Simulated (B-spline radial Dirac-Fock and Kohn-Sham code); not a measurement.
These are calculated numbers from a radial atomic solver; the model is relaxed Dirac-Fock hole states (ΔSCF) with Breit and QED corrections and a finite nucleus. Free neutral atoms.

**Question.** Order these X-ray lines by photon energy, lowest first.
A. Hf Kβ2'
B. Sb Kβ2'
C. Tb Kβ1
D. Ho Kα1
E. Cs Kα1
F. No Lγ6

**Answer.** F (28089.0 eV), B (30383.4 eV), E (30969.9 eV), D (47544.3 eV), C (50381.5 eV), A (64953.8 eV).
